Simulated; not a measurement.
C₂H₃Cl₂In⁺, that is InCl2(vinyl) with one electron fewer. The state is a doublet with charge 1. Geometry r2SCAN-D4/def2-SVP, that of the neutral singlet; atoms count from 1.

```tsv
atom	x (Å)	y (Å)	z (Å)
In1	0.0401	1.4399	0.3042
Cl2	0.9712	3.5374	-0.1771
Cl3	-1.5609	1.4972	2.0288
C4	0.4605	-0.4371	-0.6008
C5	-0.1858	-1.5286	-0.1704
H6	1.1996	-0.4990	-1.4083
H7	-0.9287	-1.4935	0.6359
H8	0.0041	-2.5162	-0.6124
```

In the def2 sets In takes a core potential; there is no spin–orbit coupling.

Estimate the Mulliken populations from the PBE0/def2-TZVP orbitals of the program.


```csv
atom,charge (e),spin (α − β)
In1,0.98,0.00
Cl2,-0.09,0.30
Cl3,-0.13,0.28
C4,-0.24,0.34
C5,-0.19,-0.04
H6,0.24,0.04
H7,0.21,0.03
H8,0.23,0.05
```
Mulliken values depend strongly on the basis.

Where does the spin sit?

Summed by element: In 0.00, Cl 0.58, C 0.30, H 0.12, of 1 unpaired in all. Largest on single atoms: C4 0.34, Cl2 0.30, Cl3 0.28.

And the Mayer bond orders between heavy atoms (over 0.3)?

In1–Cl2 1.01 (2.34 Å); In1–Cl3 0.99 (2.35 Å); In1–C4 0.72 (2.13 Å); C4–C5 1.97 (1.34 Å).
